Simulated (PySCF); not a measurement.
Job file and geometry (Å, from GFN2-xTB) of an NMR shielding run on SMILES CC[C@H]1C[Se]CC(=O)[SiH2]1, C6H12OSeSi, GIAO PBE0/pcSseg-1 NMR shielding, non-relativistic, gas phase in PySCF 2.14.0, density-fitted response routines; density fitting, a coarse starting grid and PySCF grid level 2 are the driver's defaults:

```
$ OMP_NUM_THREADS=1 python probes_run.py task.json out

{"job": {"kind": "nmr", "xc": "PBE0", "basis": "pcSseg-1"}, "charge": 0, "multiplicity": 1}
C      2.759905     0.403264     0.791943
C      1.775764    -0.702895     0.439828
C      0.502417    -0.169819    -0.224904
C     -0.369069    -1.347928    -0.648857
Se    -1.967539    -0.829002    -1.676036
C     -2.964078    -0.018966    -0.178780
C     -2.229369     1.245385     0.160065
O     -2.698545     2.336836    -0.069459
Si    -0.463817     1.050277     0.893967
H      2.990601     1.000658    -0.086953
H      2.347182     1.058365     1.554785
H      3.686888    -0.021727     1.170111
H      2.263297    -1.408423    -0.239716
H      1.508824    -1.252515     1.345431
H      0.802653     0.361372    -1.136104
H      0.181623    -2.020056    -1.313372
H     -0.714637    -1.924911     0.212639
H     -3.980113     0.171622    -0.528036
H     -2.958213    -0.740161     0.639568
H      0.138520     2.377823     0.925932
H     -0.621212     0.447744     2.226600
```

Question: What does the program print?

Answer: 
```
coarse grid: 79672 points
cycle   1  E = -3000.8990645684  dE =  3.449e-02  |g| = 1.041e+00  |ddm| = 4.299e+00
cycle   2  E = -3000.4228563424  dE =  4.762e-01  |g| = 1.773e+00  |ddm| = 2.507e+00
cycle   3  E = -3001.0204281855  dE = -5.976e-01  |g| = 3.775e-01  |ddm| = 2.176e+00
cycle   4  E = -3001.0452024675  dE = -2.477e-02  |g| = 1.064e-01  |ddm| = 3.250e-01
cycle   5  E = -3001.0473354784  dE = -2.133e-03  |g| = 3.481e-02  |ddm| = 1.369e-01
cycle   6  E = -3001.0476669506  dE = -3.315e-04  |g| = 8.738e-03  |ddm| = 5.027e-02
cycle   7  E = -3001.0476851199  dE = -1.817e-05  |g| = 2.829e-03  |ddm| = 9.911e-03
cycle   8  E = -3001.0476867845  dE = -1.665e-06  |g| = 7.651e-04  |ddm| = 3.034e-03
final grid: 167920 points
cycle   9  E = -3001.0476402515  dE =  8.116e-08  |g| = 1.381e-03  |ddm| = 3.519e-03
cycle  10  E = -3001.0476391618  dE =  1.090e-06  |g| = 2.746e-03  |ddm| = 3.228e-03
cycle  11  E = -3001.0476406421  dE = -1.480e-06  |g| = 2.405e-04  |ddm| = 2.139e-03
cycle  12  E = -3001.0476406561  dE = -1.395e-08  |g| = 2.860e-05  |ddm| = 2.187e-04
cycle  13  E = -3001.0476406563  dE = -1.737e-10  |g| = 9.444e-06  |ddm| = 3.719e-05
converged SCF energy = -3001.0476406563

GIAO shielding tensors (ppm)
atom      isotropic    diamagn.    paramagn.     s11        s22        s33       span
  0 C      170.566     246.648     -76.082    159.444    167.612    184.643     25.199
  1 C      153.004     246.895     -93.891    137.702    149.561    171.749     34.047
  2 C      141.987     252.388    -110.401    114.888    130.652    180.421     65.534
  3 C      145.076     246.918    -101.843    128.403    142.281    164.543     36.140
  4 Se    1498.851    2998.273   -1499.422   1156.815   1327.350   2012.388    855.573
  5 C      137.224     253.507    -116.283    118.522    133.892    159.258     40.736
  6 C      -41.236     253.298    -294.535   -134.007    -90.845    101.142    235.149
  7 O     -448.812     395.364    -844.176  -1235.438   -439.400    328.402   1563.840
  8 Si     400.192     881.243    -481.052    373.464    388.826    438.285     64.821
  9 H       30.816      29.594       1.222     26.518     29.198     36.731     10.213
 10 H       30.761      29.693       1.068     25.744     30.762     35.777     10.034
 11 H       30.435      26.945       3.490     25.554     27.377     38.374     12.820
 12 H       30.036      31.124      -1.088     24.751     29.902     35.455     10.704
 13 H       30.293      31.585      -1.293     26.110     30.267     34.502      8.392
 14 H       29.763      33.563      -3.800     25.950     30.738     32.600      6.651
 15 H       29.037      30.796      -1.759     22.561     29.027     35.524     12.964
 16 H       28.952      31.095      -2.143     22.977     29.838     34.041     11.064
 17 H       28.727      30.051      -1.325     23.431     26.331     36.418     12.987
 18 H       28.060      30.168      -2.108     24.342     25.933     33.906      9.565
 19 H       27.506      30.407      -2.902     23.292     26.359     32.867      9.575
 20 H       27.702      30.001      -2.299     25.086     26.167     31.853      6.767
```

Relativistic effects, spin–orbit coupling among them, are left out; they matter for Se and for the light atoms bonded to it.

Size and cost of the density-fitted run: 244 basis functions, 73 s wall time on 1 thread of an Arm Neoverse V1, shared host; peak memory 1.1 GiB.
